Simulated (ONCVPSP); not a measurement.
Plane-wave convergence, ONCV potential for Er (Z = 68)

| Item | Value |
| --- | --- |
| Element | erbium |
| Generator | ONCVPSP 4.0.1 |
| Type | optimised norm-conserving Vanderbilt (ONCV) |
| Functional | PBE |
| Relativity | scalar-relativistic |
| Frozen core | [Kr] 4d10 |
| Valence charge | 22 |
| Reference configuration | 4f12 5s2 5p6 6s1.5 (charge +0.5) |
| Partial waves | 5s+6s: rc 2.25 bohr, ncon 5, nbas 10, qcut 5.8 1/bohr, 2 projectors; 5p: rc 1.50 bohr, ncon 4, nbas 7, qcut 5.9 1/bohr, 2 projectors, debl 2.7 Ha; d scattering state at 0.03 Ha: rc 1.90 bohr, ncon 5, nbas 9, qcut 5.8 1/bohr, 1 projector; 4f: rc 1.15 bohr, ncon 4, nbas 9, qcut 12.4 1/bohr, 3 projectors, debl 1.3 Ha |
| Local potential | polynomial inside 1.00 bohr (lpopt 5, dvloc0 0 Ha) |
| Core correction | Teter function fitted to the true core (icmod 2), fcfact 0.4 |

In the d channel the program set the typed energies aside and used 0.050 Ha.

For each optimised wave give the share of its norm inside rc, the residual kinetic energy above qcut (Ha) and the cutoffs (Ha) for errors of 10, 1, 0.1 and 0.01 mHa per electron.

```csv
wave,norm inside rc,residual KE,10 mHa,1 mHa,0.1 mHa,0.01 mHa
5s,0.976,4.6e-06,8.0,11.5,13.9,16.5
6s,0.089,4.0e-06,3.1,10.3,13.4,16.1
5p,0.558,2.5e-03,13.2,29.8,61.5,72.2
p projector 2,0.067,1.9e-03,11.3,19.3,39.1,65.7
d projector 1,0.081,3.1e-06,5.2,8.2,10.7,13.1
4f,0.813,2.2e-03,69.8,116.9,266.8,not reached
f projector 2,0.060,6.3e-04,64.0,75.1,110.9,232.3
f projector 3,0.047,1.4e-03,67.3,78.5,137.3,352.3
```

The occupied waves need 117 Ha and 267 Ha for 1 and 0.1 mHa. Note: ghosts flagged at negative energy: s at -92.1 eV; GHOST(+) flagged for p at 168.4 eV. A true bound ghost makes a file unfit for plane-wave use. Tests left out (the all-electron energies of this program are off by 10 to 40 meV for near-neutral 4f atoms).

Cost: the ONCVPSP run behind this took 8 s of wall time on one thread (processor not recorded).
